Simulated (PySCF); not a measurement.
**Electronic structure of Po (polonium, neutral) at the UHF level**

Configuration: [Xe] 4f14 5d10 6s2 6p4, high-spin 3P determinant. Computed with PySCF 2.14 in def2-TZVP with the def2 core potential (60 electrons) (6s5p3d2f, 50 functions), with scalar relativity through the core potential.

```
Total energy                                                  : -236.725762 hartree
One-electron energy                                           : -412.2912 hartree
Hartree (Coulomb) energy                                      : 192.7813 hartree
Exchange energy                                               : -17.2159 hartree
⟨S²⟩                                                          : 2.0102
⟨L²⟩                                                          : 2.038
Sum of ⟨r⟩                                                    : 34.68 bohr
Sum of ⟨r²⟩                                                   : 69.52 bohr²
Traceless quadrupole moment −½Σ⟨3z² − r²⟩ along its main axis : -3.75 e·bohr²
Time after the integrals                                      : 0.16 s of wall time on 1 thread of Intel(R) Xeon(R) 6975P-C (shared host)
```

```
shell  electrons  mean orbital energy (eV)  spread (eV)  rms radius, mean of both spins (bohr)
 5s α          1                   -197.16            0                                  0.875
 5s β          1                   -196.86            0                                  0.875
 5p α          3                   -127.38        0.497                                  0.990
 5p β          3                   -127.14        0.131                                  0.990
 5d α          5                   -42.701        0.607                                   1.26
 5d β          5                   -42.386        0.311                                   1.26
 6s α          1                   -24.007            0                                   2.26
 6s β          1                   -19.943            0                                   2.26
 6p α          3                    -9.786        1.375                                   3.00
 6p β          1                    -7.935            0                                   3.00
```

Energies and moments cover only the electrons outside the core potential. Spin-orbit coupling is strong in this species (close to jj coupling), so the high-spin LS determinant is a model state, not a physical level.
